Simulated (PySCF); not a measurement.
beryllium atom (Be), singlet.

Input for PySCF:
```python
from pyscf import gto, scf, dft

mol = gto.Mole()
mol.atom = '''
    Be    0.00000000    0.00000000    0.00000000
'''
mol.basis = '6-311++g**'
mol.verbose = 4
mol.build()

mf = dft.RKS(mol)
mf.xc = 'r2scan'
mf = mf.density_fit(auxbasis='def2-universal-jkfit')
mf.kernel()
```

Give the number of basis functions at the level DF-R2SCAN/6-311++G** in PySCF.

22

What HOMO-LUMO gap does DF-R2SCAN/6-311++G** give?

3.96 eV

What HOMO energy does DF-R2SCAN/6-311++G** give?

-5.74 eV

Give the total energy at the level DF-R2SCAN/6-311++G**.

-14.647402 Ha
